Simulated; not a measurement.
`[CH3][Al]([NH2])[AlH2]` + `N[SiH2]NCO` → `[CH3][Al]([NH2])[OH]` + `N[SiH2]N[CH2][AlH2]`  (redistribution)

Computed with an electronic-structure code on PBE0-D4/def2-TZVP structures; ΔE is electronic, products minus reactants. CCSD(T)/CBS is the MP2 limit (def2-TZVPP, def2-QZVPP) plus CCSD(T) − MP2 in def2-TZVPP, frozen cores. Functionals use def2-TZVPP. Each species was taken in one conformer, which may not be the lowest.

(1) Is it downhill or uphill in electronic energy at CCSD(T)/CBS, and by how much? (Estimate.)

(2) What do these levels give: r2SCAN-D4, ωB97X-V, ωB97M-V, B2PLYP, PBE, r2SCAN, HF/def2-TZVPP, HF/def2-QZVPP, SCS-MP2/def2-QZVPP, HF/CBS(def2), MP2/CBS(def2), CCSD/CBS(def2)? (Best estimate.)

Largest T1 diagnostic among the species: 0.011.

Answers

(1) The calculation gave: Downhill: ΔE = -174.4 kJ/mol.

(2) The program gave: r2SCAN-D4 -172.1, ωB97X-V -165.9, ωB97M-V -181.7, B2PLYP -176.6, PBE -149.6, r2SCAN -171.7, HF/def2-TZVPP -166.7, HF/def2-QZVPP -169.1, SCS-MP2/def2-QZVPP -184.1, HF/CBS(def2) -169.4, MP2/CBS(def2) -192.9, CCSD/CBS(def2) -175.6 kJ/mol.

The D4 term adds −3.2 kJ/mol with B3LYP and −1.6 kJ/mol with PBE0; it sums over pairs of atoms, weighted by their polarisabilities, and B3LYP, whose exchange is more repulsive, gets the larger term. From PBE to PBE0 (25 % exact exchange), in def2-TZVPP and without D4, ΔE moves by −4.6 kJ/mol.

B3LYP here is the variant with VWN-RPA as its local correlation; programs differ in this.

Wall-clock times of runs on species here (10 to 14 atoms): PBE0-D4/def2-TZVPP single point (4 runs), 2.8 to 3.9 s each; CCSD(T)/def2-TZVPP single point (4 runs), 60 s to 6.6 min each. They ran on 2 to 4 threads of various Arm Neoverse and Intel Xeon processors (where recorded). Some hosts were shared, so the times are rough. The program was a development build.
